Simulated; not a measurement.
Reactions of CH4FGaSe (`C[Se][GaH][F]`).

Calculated with an electronic-structure code (gas phase, PBE0-D4/def2-TZVP geometries, no zero-point term in ΔE). CCSD(T)/CBS adds triple-zeta CCSD(T) − MP2 to the extrapolated MP2 energy (def2 sets, frozen cores). This one scheme is used for every species, atoms too. DFT in def2-TZVPP. B3LYP here is the variant with VWN-RPA as its local correlation; programs differ in this. No spin–orbit coupling; open shells (•) take unrestricted orbitals. Spin–orbit coupling would lower the free atoms: a little for C, F; clearly for Ga, Se. Elements past krypton have def2 core potentials. For Ga, I, Se outer-core shells are correlated without core-valence functions, so the limit isn't a true one: a few kJ/mol of doubt a bond, and 10 to 20 or more in all where bonds break to atoms. Scalar relativity is left out up to krypton. Each species was taken in one conformer, which may not be the lowest.

```json
{"reaction": "`C[Se][GaH][F]` → `[CH3][Ga]([F])[SeH]`", "CCSD(T)/CBS(def2) (kJ/mol)": "?"}
{"reaction": "`C[Se][GaH][F]` + `CO[SiH2][SeH]` → `CO[SiH2][Se]C` + `[F][GaH][SeH]`", "CCSD(T)/CBS(def2) (kJ/mol)": "-5"}
{"reaction": "`C[Se][GaH][F]` + HI → `[F][GaH][I]` + `C[SeH]`", "CCSD(T)/CBS(def2) (kJ/mol)": "-22"}
{"reaction": "`C[Se][GaH][F]` + H₂ → `C[Se][GaH2]` + H–F", "CCSD(T)/CBS(def2) (kJ/mol)": "71"}
{"reaction": "`C[Se][GaH][F]` + `[SiH3][SeH]` → `C[Se][Se][SiH3]` + `[F][GaH2]`", "CCSD(T)/CBS(def2) (kJ/mol)": "92"}
{"reaction": "`C[Se][GaH][F]` → C• + F• + Ga• + 4 H• + Se•", "CCSD(T)/CBS(def2) (kJ/mol)": "2605"}
{"reaction": "`C[Se][GaH][F]` + `OB(O)[SiH3]` → `C[Se]B(O)O` + `[F][GaH][SiH3]`", "CCSD(T)/CBS(def2) (kJ/mol)": "1"}
{"reaction": "`C[Se][GaH][F]` + `CO[SiH3]` → `CO[SiH2][Se]C` + `[F][GaH2]`", "CCSD(T)/CBS(def2) (kJ/mol)": "39"}
{"reaction": "`C[Se][GaH][F]` → `[CH2]` (triplet) + `[F][GaH][SeH]`", "CCSD(T)/CBS(def2) (kJ/mol)": "?"}
{"reaction": "`C[Se][GaH][F]` + H₂ → `[F][GaH][SeH]` + CH₄", "CCSD(T)/CBS(def2) (kJ/mol)": "?"}
```

(1) Fill in the missing values. (An estimate is asked.)

Largest T1 diagnostic: 0.014, for `[F][GaH][SiH3]`.

Answers

(1) Computed: `C[Se][GaH][F]` → `[CH3][Ga]([F])[SeH]`: -52.0 kJ/mol; `C[Se][GaH][F]` → `[CH2]` (triplet) + `[F][GaH][SeH]`: +430.5 kJ/mol; `C[Se][GaH][F]` + H₂ → `[F][GaH][SeH]` + CH₄: -72.6 kJ/mol.

Wall times of runs on species here (2 to 13 atoms): PBE0-D4/def2-TZVPP single point (20 runs), 0.05 to 6.5 s each on 2 to 4 threads, plus one NVIDIA H100 GPU for one of the runs; CCSD(T)/def2-TZVPP single point (20 runs), 0.1 s to 4.2 min each on 2 to 4 threads, plus one NVIDIA H100 GPU for 4 of the runs; PBE0-D4/def2-TZVP relaxation (20 runs), 0.15 s to 2 min each on 2 to 4 threads, plus one NVIDIA H100 GPU for 3 of the runs; PBE0-D4/def2-TZVP vibrational analysis (18 runs), 0.15 s to 3 min each on 2 to 4 threads, plus one NVIDIA H100 GPU for one of the runs. They ran on various AMD EPYC and Arm Neoverse processors (where recorded). Some hosts and some GPUs were shared, so the times are rough. The program was a development build.
